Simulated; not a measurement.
Reactions of C2H4SSi, SMILES `[SiH3]C1=CS1`.

Program: an electronic-structure code. Geometries: PBE0-D4/def2-TZVP. ΔE: electronic, gas phase. CBS: MP2 limit from def2 TZ/QZ plus the TZ coupled-cluster correction, frozen cores. Functionals use def2-TZVPP. Scalar relativity is left out up to krypton. Each species was taken in one conformer, which may not be the lowest.

```json
{"reaction": "`[SiH3]C1=CS1` → `SC1=C[SiH2]1`", "CCSD(T)/CBS(def2) (kcal/mol)": "-14.1"}
{"reaction": "`[SiH3]C1=CS1` + `N=C(Cl)BN` → `Cl[SiH2]C1=CS1` + `N=CBN`", "CCSD(T)/CBS(def2) (kcal/mol)": "?"}
{"reaction": "`[SiH3]C1=CS1` + `NC[O][ZnH]` → `[SiH3]C[O][ZnH]` + `NC1=CS1`", "CCSD(T)/CBS(def2) (kcal/mol)": "11.4"}
{"reaction": "`[SiH3]C1=CS1` → `S=C1C[SiH2]1`", "CCSD(T)/CBS(def2) (kcal/mol)": "-6.5"}
{"reaction": "`[SiH3]C1=CS1` → `C1=CS[SiH2]1`", "CCSD(T)/CBS(def2) (kcal/mol)": "-48.8"}
```

(1) Fill in the missing values. (An estimate is asked.)

Largest T1 diagnostic: 0.017, for `S=C1C[SiH2]1`.

## Answers

(1) Computed: `[SiH3]C1=CS1` + `N=C(Cl)BN` → `Cl[SiH2]C1=CS1` + `N=CBN`: -25.2 kcal/mol.

Wall times of runs on species here (7 to 10 atoms): PBE0-D4/def2-TZVPP single point (10 runs), 2.4 to 6 s each on 2 to 4 threads; PBE0-D4/def2-TZVP vibrational analysis (8 runs), 75 s to 4.1 min each on 2 threads. They ran on various Arm Neoverse and Intel Xeon processors. The hosts were shared with other jobs. The program was a development build.
